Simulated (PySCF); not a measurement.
## Computed spin Hamiltonian

C3H12NSi2 (doublet state).
Cartesian coordinates in Å at the GFN2-xTB level; atoms count from 1:
```xyz
18
C3H12NSi2 angstrom
C      0.0737   -0.6569   -1.4351
N     -0.1760   -0.3641   -0.1212
C     -1.4648   -0.7851    0.3732
C     -2.5752    0.1799   -0.0338
Si     0.8020    0.7650    0.7761
Si     3.0034    0.3958    0.2040
H     -0.4770   -1.4522   -1.9003
H      1.0008   -0.3291   -1.8607
H     -1.6863   -1.7827   -0.0218
H     -1.4146   -0.8482    1.4622
H     -3.5395   -0.1855    0.3104
H     -2.5981    0.2758   -1.1168
H     -2.3936    1.1611    0.3978
H      0.3879    2.1675    0.5313
H      0.3986    0.5000    2.1657
H      3.8803    0.9278    1.2517
H      3.4190    1.0568   -1.0388
H      3.3505   -1.0196    0.0446
```

The hyperfine couplings belong to this conformer and change with its torsions.

As a line formula: `[CH2]N(CC)[SiH2][SiH3]` [radical].

Method: PySCF 2.14.0, UKS B3LYP, pcH-1 on C H N Si, non-relativistic, mean-field spin-orbit, GIAO. Geometry: GFN2-xTB, one conformer, isolated molecule. A GFN2-xTB geometry isn't a minimum of the functional, and hyperfine couplings can be far from their values at a DFT geometry. The frame is twisted about the C1–N2 bond at this geometry (dihedral H8–C1–N2–Si5 = 12°); couplings at other torsion angles weren't computed. The SCF solution wasn't tested for stability.

```
g1, g2, g3                      : 2.00218, 2.00305, 2.00362
g_iso                           : 2.00295
Form of g                       : rhombic: the two nearest values differ by 40 % of g3 − g1
⟨S²⟩                            : 0.7533 (exact 0.7500)
HOMO–LUMO gap, α and β orbitals : 3.63, 6.61 eV
```

Hyperfine couplings atom by atom, in MHz; T1 to T3 are the principal values of the dipolar part; ρ(0) is the spin density at the nucleus:

| atom | isotope | a_iso | of which spin–orbit | T1 | T2 | T3 | Mulliken spin population | ρ(0) (bohr⁻³) |
| --- | --- | --- | --- | --- | --- | --- | --- | --- |
| C1 | 13C | 91.9 | -0.1 | -65.6 | -65.1 | 130.8 | 0.85 | 0.0818 |
| N2 | 14N | 6.4 | 0.0 | -12.0 | -11.4 | 23.4 | 0.16 | 0.0200 |
| C3 | 13C | -6.5 | 0.0 | -1.7 | -0.8 | 2.4 | -0.01 | -0.0058 |
| C4 | 13C | 7.1 | 0.0 | -2.4 | -1.1 | 3.5 | 0.02 | 0.0064 |
| Si5 | 29Si | 8.9 | 0.0 | -3.2 | 1.3 | 1.9 | 0.01 | -0.0100 |
| Si6 | 29Si | -5.2 | 0.0 | -2.0 | 0.6 | 1.4 | 0.01 | 0.0058 |
| H7 | 1H | -40.5 | 0.0 | -32.0 | 0.8 | 31.2 | -0.03 | -0.0091 |
| H8 | 1H | -48.2 | 0.0 | -32.0 | 0.2 | 31.8 | -0.04 | -0.0108 |
| H9 | 1H | 9.7 | 0.0 | -3.6 | -3.2 | 6.8 | 0.01 | 0.0022 |
| H10 | 1H | 3.2 | 0.0 | -3.2 | -2.6 | 5.8 | 0.00 | 0.0007 |
| H11 | 1H | -0.3 | 0.0 | -1.9 | -1.2 | 3.0 | 0.00 | -0.0001 |
| H12 | 1H | -0.7 | 0.0 | -4.4 | -2.0 | 6.4 | 0.00 | -0.0002 |
| H13 | 1H | 0.5 | 0.0 | -2.2 | -1.4 | 3.7 | 0.00 | 0.0001 |
| H14 | 1H | 22.2 | 0.0 | -2.1 | -1.8 | 3.9 | 0.02 | 0.0050 |
| H15 | 1H | 3.5 | 0.0 | -2.6 | -1.7 | 4.3 | 0.00 | 0.0008 |
| H16 | 1H | -1.8 | 0.0 | -0.7 | -0.7 | 1.4 | 0.00 | -0.0004 |
| H17 | 1H | 3.0 | 0.0 | -1.3 | -1.1 | 2.4 | 0.00 | 0.0007 |
| H18 | 1H | 0.3 | 0.0 | -1.5 | -1.4 | 3.0 | 0.00 | 0.0001 |

The largest Mulliken spin populations are on C1 (+0.85) and N2 (+0.16). The angles at C1 add up to 356.9°, so it is nearly planar; its axial dipolar tensor and the negative couplings of its protons fit spin in a p orbital normal to that plane.

Axes: g3 points within 11° of the C1–H7 bond.

Under fast tumbling the dipolar parts average out, and these isotropic splittings remain: 1 × 1H (H8, I = 1/2, 2 lines) with 1.72 mT, 1 × 1H (H7, I = 1/2, 2 lines) with 1.45 mT, 2 × 1H (H14/H15, I = 1/2, 3 lines) with 0.46 mT, 2 × 1H (H9/H10, I = 1/2, 3 lines) with 0.23 mT and 1 × 14N (N2, I = 1, 3 lines) with 0.23 mT.

Nuclei that the bonding pattern makes equivalent are averaged, as if the motion that swaps them (rotation, inversion, ring flip) were fast. H7 and H8 aren't averaged: C1 is flat or nearly so (angle sum 357°), and its turn about the short C1–N2 bond (1.37 Å) is taken as slow. The 1H value of +12.9 MHz is a mean of couplings from 3.5 to 22.2 MHz in this one geometry, not an average over conformers. The 1H value of +6.5 MHz is a mean of couplings from 3.2 to 9.7 MHz in this one geometry, not an average over conformers.

The 29Si coupling of Si5 (8.9 MHz) shows only in satellite lines or after enrichment, since that isotope makes up about 4.7 % of natural silicon.

The 13C coupling of C1 (91.9 MHz) shows only in satellite lines or after enrichment, since that isotope makes up about 1.07 % of natural carbon.

Examples of negative spin density at the nucleus (bohr⁻³): H8 (-0.0108), Si5 (-0.0100) and H7 (-0.0091).

On Arm Neoverse V1, one thread, on a shared host, this took 90 s of wall time (grids of density and orbitals included) and 0.97 GiB of memory at its peak.
